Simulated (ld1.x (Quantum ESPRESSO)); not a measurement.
Ni: excitation energies, all-electron against TM

Ni, norm-conserving Troullier–Martins (Kleinman–Bylander form), made with ld1.x (Quantum ESPRESSO) 7.5 (PBEsol, scalar-relativistic). Core [Ne], reference 3s2 3p6 3d8 4s2 4p0. Waves: 3s (bound): rc 0.95 bohr; 3p (bound): rc 1.30 bohr; 3d (bound): rc 1.25 bohr. Local part: the d channel. Core correction: Bessel-smoothed model core, default radius (core density twice the valence density).

Occupied shells without a wave of their own: 4s. They enter only through the test configuration that unscreens the potential, and ld1.x also counts them in the model core charge.

Energies are relative to the spin-unpolarised reference configuration 3s2 3p6 3d8 4s2 4p0; without spin polarisation the order of configurations can differ from experiment.

ld1.x takes every shell without a wave as core, so the model core holds the 4s electrons as well and exchange and correlation see them twice. This cancels in the reference configuration, but the file is broken for other ones, and its errors say nothing about a proper core correction.

| valence configuration | charge | ΔE all-electron (eV) | error AE − PS (meV) |
| --- | --- | --- | --- |
| 3s2 3p6 3d8 4s1 4p0 | +1 | 9.337 | -255 |
| 3s2 3p6 3d8 4s0 4p0 | +2 | 26.597 | -1054 |
| 3s2 3p6 3d7 4s0 4p0 | +3 | 64.034 | -1714 |
| 3s2 3p6 3d6 4s0 4p0 | +4 | 121.554 | -2400 |
| 3s2 3p6 3d8.5 4s1.5 4p0 | 0 | -1.188 | -26 |
| 3s2 3p6 3d8 4s1 4p1 | 0 | 4.630 | -188 |
| 3s2 3p6 3d9 4s1 4p0 | 0 | -1.608 | -49 |

Timing: the run behind this took 1.8 s of wall time on one thread (processor not recorded).
